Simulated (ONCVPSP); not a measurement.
## Pseudopotential generation for Co (Z = 27): ONCV, PBE, non-relativistic.

Input for ONCVPSP 4.0.1:

```
# ATOM AND REFERENCE CONFIGURATION
# atsym  z   nc   nv     iexc    psfile
  Co 27.00    5    3        4      upf
#
#   n    l    f
    1    0    2.00
    2    0    2.00
    2    1    6.00
    3    0    2.00
    3    1    6.00
    3    2    7.00
    4    0    1.00
    4    1    1.00
#
# PSEUDOPOTENTIAL AND OPTIMIZATION
# lmax
    2
#
#   l,   rc,      ep,       ncon, nbas, qcut
    0    1.75    0.00    4    7    2.90
    1    3.10    0.00    4    8    2.80
    2    1.10    0.00    4    9   11.30
#
# LOCAL POTENTIAL
# lloc, lpopt,  rc(5),   dvloc0
    4    5    0.90    4.00
#
# VANDERBILT-KLEINMAN-BYLANDER PROJECTORs
# l, nproj, debl
    0    2    1.00
    1    2    0.60
    2    1    2.70
#
# MODEL CORE CHARGE
# icmod, fcfact, rcfact
    3    2.50    1.25
#
# LOG DERIVATIVE ANALYSIS
# epsh1, epsh2, depsh
   -2.00    5.00    0.02
#
# OUTPUT GRID
# rlmax, drl
    6.00    0.01
#
# TEST CONFIGURATIONS
# ncnf
    4
# nvcnf
#   n    l    f
    3
    3    2    7.00
    4    0    2.00
    4    1    0.00
#
    3
    3    2    7.00
    4    0    1.00
    4    1    0.00
#
    3
    3    2    7.00
    4    0    0.00
    4    1    0.00
#
    3
    3    2    8.00
    4    0    1.00
    4    1    0.00
#
```

Command:

```bash
oncvpspnr.x < Co.dat > Co.out
```

Resulting log (shortened: citation, most of the input echo, consistency checks and plot data are left out):

```
ONCVPSP  (Optimized Norm-Conservinng Vanderbilt PSeudopotential)
scalar-relativistic version 4.0.1

#   n    l    f        energy (Ha)
    1    0    2.00    -2.7627196E+02
    2    0    2.00    -3.2510575E+01
    2    1    6.00    -2.8233814E+01
    3    0    2.00    -3.7375565E+00
    3    1    6.00    -2.4591356E+00
    3    2    7.00    -3.7741491E-01
    4    0    1.00    -2.3782740E-01
    4    1    1.00    -7.8090394E-02

Reference configufation results
  iterations    32
  all-electron total energy (Ha)   -1.38223897D+03

Begin loop to  construct optimized pseudo wave functions
and semi-local pseudopoentials for all angular momenta

   Wellstate for l =  0  n =  5
     eigenvalue =   0.7622
     asymptotic potential =   1.2622
     half-point radius =  4.0543

Calculating optimized projector #   1

 for l=   0

    Fraction of norm inside rc  0.139091
    Optimizing pswf for qcut=   2.90 a_B^-1,  ecut=   4.22 Ha

optimize: ERROR ps0norm > uunorm, code will stop
```

oncvpspnr.x prints “scalar-relativistic version” in its banner although the run is non-relativistic.

The run stopped because the continuity conditions at rc already need more norm inside rc than the all-electron wave has, so norm conservation cannot be met.

The run took about 0.3 s on one core of a shared server CPU.
